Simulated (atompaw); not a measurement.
## Dy (Z = 66): PAW (atompaw) pseudisation with PBE, scalar-relativistic reference atom.

| Item | Value |
| --- | --- |
| Element | dysprosium |
| Generator | atompaw 4.2.0.5 |
| Type | PAW |
| Functional | PBE |
| Relativity | scalar-relativistic |
| Frozen core | [Xe] |
| Valence charge | 12 |
| Reference configuration | 4f10 5d0 6s1.5 6p0 (charge +0.5) |
| Partial waves | 6s (bound): rc 3.00 bohr; 6s channel at 0.05 Ry: rc 1.60 bohr; 6p (bound, empty): rc 3.00 bohr; 6p channel at 2.3 Ry: rc 3.00 bohr; 5d (bound, empty): rc 3.00 bohr; 5d channel at 0.65 Ry: rc 3.00 bohr; 4f (bound): rc 0.65 bohr; 4f channel at 0.9 Ry: rc 0.65 bohr |
| Local potential | bessel scheme, radius 2.85 bohr |
| Core correction | smooth core density matched at 2.85 bohr |
| Augmentation charge | sinc compensation charge, radius 2.95 bohr; PAW radius 3.00 bohr; waves and projectors: custom rrkj gramschmidtortho |

All-electron outer shells of the reference configuration (PBE, scalar-relativistic, ld1.x):

```json
{"shell": "5s", "level (eV)": "-52.01", "outermost node (bohr)": "0.63", "outermost maximum (bohr)": "1.16"}
{"shell": "5p", "level (eV)": "-28.44", "outermost node (bohr)": "0.67", "outermost maximum (bohr)": "1.33"}
{"shell": "6s", "level (eV)": "-6.21", "outermost node (bohr)": "1.57", "outermost maximum (bohr)": "3.35"}
{"shell": "4f", "level (eV)": "-6.17", "outermost node (bohr)": "–", "outermost maximum (bohr)": "0.54"}
{"shell": "5d", "level (eV)": "-3.87", "outermost node (bohr)": "0.76", "outermost maximum (bohr)": "2.06"}
{"shell": "6p", "level (eV)": "-3.20", "outermost node (bohr)": "1.91", "outermost maximum (bohr)": "4.47"}
```

Q: Does the generator finish with these settings?

A: No. atompaw 4.2.0.5 stopped with "atompaw: The overlap operator has at least one negative eigenvalue!": the overlap operator built from these waves and projectors is not positive definite.

Cost: the atompaw run behind this lasted 25 s of wall time on one thread (processor not recorded).
